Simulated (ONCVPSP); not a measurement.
# PBE ONCV dataset for Ir (Z = 77), scalar-relativistic all-electron reference.

Input for ONCVPSP 4.0.1:

```
# ATOM AND REFERENCE CONFIGURATION
# atsym  z   nc   nv     iexc    psfile
  Ir 77.00   12    2        4      upf
#
#   n    l    f
    1    0    2.00
    2    0    2.00
    2    1    6.00
    3    0    2.00
    3    1    6.00
    3    2   10.00
    4    0    2.00
    4    1    6.00
    4    2   10.00
    4    3   14.00
    5    0    2.00
    5    1    6.00
    5    2    7.00
    6    0    2.00
#
# PSEUDOPOTENTIAL AND OPTIMIZATION
# lmax
    3
#
#   l,   rc,      ep,       ncon, nbas, qcut
    0    2.45    0.00    4    8    2.40
    1    1.90    0.28    4    7    3.50
    2    2.30    0.00    4    8    6.50
    3    2.60    0.02    3    7    4.10
#
# LOCAL POTENTIAL
# lloc, lpopt,  rc(5),   dvloc0
    4    5    1.75    1.00
#
# VANDERBILT-KLEINMAN-BYLANDER PROJECTORs
# l, nproj, debl
    0    2    3.60
    1    2    3.30
    2    2    3.00
    3    2    3.60
#
# MODEL CORE CHARGE
# icmod, fcfact, rcfact
    3    6.00    1.25
#
# LOG DERIVATIVE ANALYSIS
# epsh1, epsh2, depsh
   -2.00    5.00    0.02
#
# OUTPUT GRID
# rlmax, drl
    6.00    0.01
#
# TEST CONFIGURATIONS
# ncnf
    4
# nvcnf
#   n    l    f
    2
    5    2    7.00
    6    0    1.00
#
    2
    5    2    7.00
    6    0    0.00
#
    2
    5    2    6.00
    6    0    0.00
#
    2
    5    2    5.00
    6    0    0.00
#
```

Command:

```bash
oncvpsp.x < Ir.dat > Ir.out
```

Resulting log (shortened: citation, most of the input echo, consistency checks and plot data are left out):

```
[... start of the log left out ...]
         0.00010     0.00272       26.22
         0.00001     0.00027       30.83

Calculating optimized projector #   2

 for l=   0

    Fraction of norm inside rc  0.125756
    Optimizing pswf for qcut=   2.40 a_B^-1,  ecut=   2.89 Ha
    Residual kinetic energy error=  3.57D-01 Ha

    Energy error per electron        Cutoff
         Ha          eV             Ha
         0.01000     0.27211       17.96
         0.00100     0.02721       35.80
         0.00010     0.00272       40.77
         0.00001     0.00027       51.29

   Wellstate for l =  1  n =  6
     eigenvalue =   0.2800
     asymptotic potential =   0.7800
     half-point radius =  3.1918

   Wellstate for l =  1  n =  8
     eigenvalue =   3.5800
     asymptotic potential =   4.0800
     half-point radius =  3.5882

Calculating optimized projector #   1

 for l=   1

    Fraction of norm inside rc  0.137600
    Optimizing pswf for qcut=   3.51 a_B^-1,  ecut=   6.15 Ha

optimize: ERROR ps0norm > uunorm, code will stop
```

The run stopped because the continuity conditions at rc already need more norm inside rc than the all-electron wave has, so norm conservation cannot be met.

The run took about 0.61 s on one core of a shared server CPU.
